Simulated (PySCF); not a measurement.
## Vertical excitation energies

Species: Cu(py)(SMe), C₆H₈CuNS (singlet state).
Geometry (PBE0-D3(BJ)/def2-SVP, Å), atoms numbered from 1 in this order:
```xyz
17
C6H8CuNS angstrom
Cu    -0.7119   -0.2772   -1.3667
N     -0.1320   -0.3719    0.4620
C     -0.7659   -1.1742    1.3319
C     -0.3910   -1.2741    2.6653
C      0.6822   -0.5119    3.1214
C      1.3397    0.3212    2.2192
C      0.9025    0.3609    0.9015
H     -1.6032   -1.7535    0.9356
H     -0.9388   -1.9420    3.3319
H      1.0012   -0.5669    4.1646
H      2.1860    0.9376    2.5268
H      1.3931    0.9998    0.1631
S     -1.4222   -0.2586   -3.3803
C     -0.5280    1.1529   -4.1181
H     -0.7756    2.1085   -3.6309
H     -0.8290    1.2295   -5.1743
H      0.5645    1.0191   -4.0927
```

Computed, not measured: TDDFT CAM-B3LYP/def2-SVPD, vertical, gas phase, core orbitals frozen in the response in PySCF 2.14.0, density-fitted response routines.

```json
{"state": "S1", "E (eV)": "3.16", "λ (nm)": "392.2", "f": "0.073", "main configurations (H = HOMO, L = LUMO)": "H→L (97%)"}
{"state": "S2", "E (eV)": "3.65", "λ (nm)": "339.7", "f": "0.0009", "main configurations (H = HOMO, L = LUMO)": "H-1→L (81%), H-2→L (14%)"}
{"state": "S3", "E (eV)": "3.82", "λ (nm)": "324.8", "f": "0.0003", "main configurations (H = HOMO, L = LUMO)": "H→L+1 (98%)"}
{"state": "S4", "E (eV)": "4.04", "λ (nm)": "306.7", "f": "0.012", "main configurations (H = HOMO, L = LUMO)": "H→L+2 (45%), H→L+3 (36%)"}
{"state": "S5", "E (eV)": "4.31", "λ (nm)": "287.9", "f": "0.014", "main configurations (H = HOMO, L = LUMO)": "H→L+3 (40%), H→L+4 (22%), H→L+2 (19%)"}
{"state": "S6", "E (eV)": "4.49", "λ (nm)": "276.1", "f": "0.0000", "main configurations (H = HOMO, L = LUMO)": "H-1→L+1 (87%), H-2→L+1 (10%)"}
{"state": "S7", "E (eV)": "4.61", "λ (nm)": "269.0", "f": "0.0017", "main configurations (H = HOMO, L = LUMO)": "H-2→L (78%), H-1→L (12%)"}
{"state": "S8", "E (eV)": "4.78", "λ (nm)": "259.5", "f": "0.0010", "main configurations (H = HOMO, L = LUMO)": "H-3→L (76%), H-5→L (10%), H-4→L (9%)"}
{"state": "S9", "E (eV)": "4.79", "λ (nm)": "259.1", "f": "0.0001", "main configurations (H = HOMO, L = LUMO)": "H-4→L (86%)"}
{"state": "S10", "E (eV)": "4.90", "λ (nm)": "253.2", "f": "0.0030", "main configurations (H = HOMO, L = LUMO)": "H-5→L (57%), H-3→L (11%), H→L+5 (8%)"}
{"state": "S11", "E (eV)": "4.93", "λ (nm)": "251.7", "f": "0.0051", "main configurations (H = HOMO, L = LUMO)": "H→L+5 (36%), H-1→L+2 (18%), H-5→L (17%)"}
{"state": "S12", "E (eV)": "5.13", "λ (nm)": "241.6", "f": "0.019", "main configurations (H = HOMO, L = LUMO)": "H→L+5 (34%), H-6→L (33%), H-1→L+2 (14%)"}
{"state": "S13", "E (eV)": "5.21", "λ (nm)": "237.8", "f": "0.052", "main configurations (H = HOMO, L = LUMO)": "H-1→L+3 (60%), H-6→L (14%)"}
{"state": "S14", "E (eV)": "5.36", "λ (nm)": "231.4", "f": "0.198", "main configurations (H = HOMO, L = LUMO)": "H-6→L (33%), H-1→L+2 (24%), H-1→L+4 (15%)"}
{"state": "S15", "E (eV)": "5.43", "λ (nm)": "228.4", "f": "0.0033", "main configurations (H = HOMO, L = LUMO)": "H-2→L+1 (74%), H-1→L+1 (9%)"}
```

Triplets, Tamm–Dancoff:

```csv
state,E (eV),λ (nm),"main configurations (H = HOMO, L = LUMO)"
T1,2.95,420.5,H→L (91%)
T2,3.59,345.5,"H-1→L (76%), H-2→L (17%)"
T3,3.78,327.9,H→L+1 (96%)
T4,3.90,318.1,"H→L+2 (47%), H→L+3 (28%), H→L+4 (10%)"
```

The lowest singlet comes at 392 nm (305 kJ/mol) in the visible; it is of moderate strength; its leading configuration is HOMO→LUMO (97%). The most intense listed level is S14 at 5.36 eV (231 nm, f = 0.198), 2.20 eV above S1. S8/S9 lie within about 0.01 eV of each other. For S1 the Löwdin share of copper is 12% in HOMO and at most 12% in LUMO. The oscillator strengths of these states sum to 0.385; summed over the whole spectrum of an exact calculation they would give the number of electrons, 96 (Thomas–Reiche–Kuhn). The listed states span 2.27 eV, and the widest gap between neighbours is 0.49 eV (S1 to S2). Of the 15 states listed, 6 reach f = 0.01 and 3 stay under 0.0005. S1 lies in the visible range (380 to 750 nm), at 392 nm, f = 0.073; light of that wavelength is violet, and its complementary colour is yellow-green; a Tamm–Dancoff triplet lies at 421 nm, without intensity as long as spin–orbit coupling is left out. Only the lowest 15 singlets were computed, as vertical energies without vibronic structure.

The TDDFT CAM-B3LYP/def2-SVPD run behind this (17 atoms in its input) took 95 s of wall time on 2 threads of Intel Xeon Platinum 8259CL, with a peak memory of 1.8 GiB. The host was shared, so the time is rough.
